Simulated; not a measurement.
Values are calculated unless marked as measured or tabulated.
Species: Ac78+. Configuration: [Ne] 3s1. Code: a radial shooting solver on a logarithmic mesh with Libxc functionals. Model: scalar-relativistic Kohn-Sham, exchange-only LDA, spin-polarised, spherical densities, point nucleus; open shells are filled with parallel spins first (spin-orbit coupling, left out, can overturn this in heavy ions).

Normalised radial functions P(r) = r R(r), r in bohr:

r	2s up
0.001188	1.2111
0.001637	1.4709
0.002254	1.7516
0.003104	2.0273
0.004274	2.2494
0.005886	2.3379
0.008106	2.1783
0.01107	1.6538
0.01525	0.6299
0.021	-0.8711
0.02892	-2.5794
0.03983	-3.9179
0.05485	-4.2218
0.07554	-3.2829
0.104	-1.7351
0.1433	-0.5571
0.1973	-0.0917
0.2695	-0.0066
0.3712	-0.0001

2s up: eigenvalue -27088 eV, 1 radial node at r = 0.0176 bohr, <r> = 0.0594 bohr, 90 % of the charge inside 0.0925 bohr.

Cost: the run behind this took 0.1 s on one thread (processor not recorded).
